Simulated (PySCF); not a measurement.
Species: C₃H₃Cl₂FO.
Z-matrix (Å and degrees, GFN2-xTB geometry), rows numbered from 1:
```
F 
C   1  1.3515
Cl  2  1.7702  1  108.15
Cl  2  1.7873  1  107.00  3   118.28
C   2  1.5148  1  110.08  3  -123.26
C   5  1.4640  2  121.01  1   165.78
O   5  1.3853  2  118.16  1    97.35
H   5  1.0878  2  112.21  1   -42.66
H   6  1.0833  5  118.80  7  -104.12
H   6  1.0832  5  119.22  7   103.95
```

Computed at PBE0/pcSseg-1 (PySCF, non-relativistic), with Q(35Cl) = −0.0817 b, Q(17O) = −0.0256 b: Cl3, 35Cl (I = 3/2): χzz = -80.70 MHz, η = 0.054; Cl4, 35Cl (I = 3/2): χzz = -78.63 MHz, η = 0.009; O7, 17O (I = 5/2): χzz = 13.52 MHz, η = 0.055.

(1) Where would the pure quadrupole (NQR) lines of 35Cl at Cl3 fall for the rigid, isolated species?

(2) Where would the pure quadrupole (NQR) lines of 35Cl at Cl4 fall for the rigid, isolated species?

(3) Where would the pure quadrupole (NQR) lines of 17O at O7 fall for the rigid, isolated species?

(4) Apply the simplest Townes–Dailey estimate (no s hybridisation, no π bonding), ionic character = 1 − χzz/χ0, where χ0 is the coupling for one missing p electron along the bond: −109.74 MHz for 35Cl.

## Answers

(1) From ν = (|χ|/2)√(1 + η²/3): ν = 40.37 MHz (chlorine on a fluorinated carbon). For 37Cl the ratio of quadrupole moments, 0.7881, gives 31.82 MHz.

(2) From ν = (|χ|/2)√(1 + η²/3): ν = 39.31 MHz (chlorine on a fluorinated carbon). For 37Cl the ratio of quadrupole moments, 0.7881, gives 30.98 MHz.

(3) From the eigenvalues of H = χ/[4I(2I − 1)] × [3Iz² − I(I + 1) + η(Ix² − Iy²)], steps between neighbouring levels, labelled as for η = 0: ±1/2↔±3/2 2.034 MHz, ±3/2↔±5/2 4.052 MHz (epoxide oxygen).

(4) Cl3 on C2: 1 − (-80.70)/(-109.74) = 0.26; Cl4 on C2: 1 − (-78.63)/(-109.74) = 0.28. In this model a purely covalent bond gives χ0 and a free halide ion gives zero; s hybridisation or π bonding, where present, is counted here as ionic character.

In a crystal, neighbours and librations shift these lines. GFN2-xTB bond lengths can be off by several hundredths of an ångström, more for odd bonds, and the gradients follow them. With a basis this small, the couplings can be 20 % off.

One conformer stands for the species.

Timing: the PBE0/pcSseg-1 NMR shielding run behind this (10 atoms in its input) took 27 s on one thread of Arm Neoverse N1, with a peak memory of 0.7 GiB. The host was shared with other jobs.
